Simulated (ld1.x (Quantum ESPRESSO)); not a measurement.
# Ga (Z = 31): TM pseudisation with LDA (PZ), scalar-relativistic reference atom.

gallium (Ga), norm-conserving Troullier–Martins (Kleinman–Bylander form), made with ld1.x (Quantum ESPRESSO) 7.5 (LDA (PZ), scalar-relativistic). Core [Ar], reference 3d10 4s2 4p1. Waves: 4s (bound): rc 2.05 bohr; 4p (bound): rc 2.60 bohr; 3d (bound): rc 0.90 bohr. Local part: all-electron potential smoothed inside 1.25 bohr (lloc = -2). Core correction: Bessel-smoothed model core, default radius (core density twice the valence density).

All-electron outer shells of the reference configuration (LDA (PZ), scalar-relativistic, ld1.x):

```tsv
shell	level (eV)	outermost node (bohr)	outermost maximum (bohr)
3s	-147.43	0.27	0.56
3p	-98.65	0.24	0.56
3d	-19.40	–	0.53
4s	-9.17	0.81	1.87
4p	-2.74	0.87	2.53
```

Is a potential produced?

No. ld1.x (Quantum ESPRESSO) 7.5 stopped with "run_pseudo: Errors in PS-KS equation": the pseudo-atom solver did not find the valence states with the expected number of nodes, which is the usual sign of a ghost state.

Run time: the calculation behind this lasted 0.88 s of wall time on one thread (processor not recorded).
